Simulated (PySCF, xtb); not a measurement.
C2H10OSi3, SMILES O=C[Si@H]([SiH3])C[SiH3]. Other conformers were not sampled.

Harmonic wavenumbers (cm⁻¹) from xtb with GFN2-xTB at its own minimum, in rising order: 32, 36, 45, 78, 98, 112, 147, 182, 358, 428, 441, 444, 490, 514, 571, 603, 657, 700, 718, 751, 783, 788, 791, 799, 807, 812, 820, 1011, 1131, 1367, 1443, 1726, 2138, 2226, 2236, 2239, 2250, 2252, 2259, 2660, 2960, 2972.

### Question
What does PySCF with PBE-D3(BJ)/def2-SVP give at its own minimum? (Estimate from the structure and the level; the computed values follow.)

### Answer
41, 65, 82, 113, 129, 152, 168, 197, 358, 412, 443, 469, 492, 536, 566, 661, 687, 718, 753, 789, 823, 866, 898, 899, 902, 912, 917, 986, 1031, 1326, 1330, 1722, 2136, 2148, 2157, 2162, 2164, 2166, 2170, 2719, 2977, 3046. Paired by order, the mean absolute difference is 48 cm⁻¹ and the zero-point energies are 62.7 and 63.3 kcal/mol.
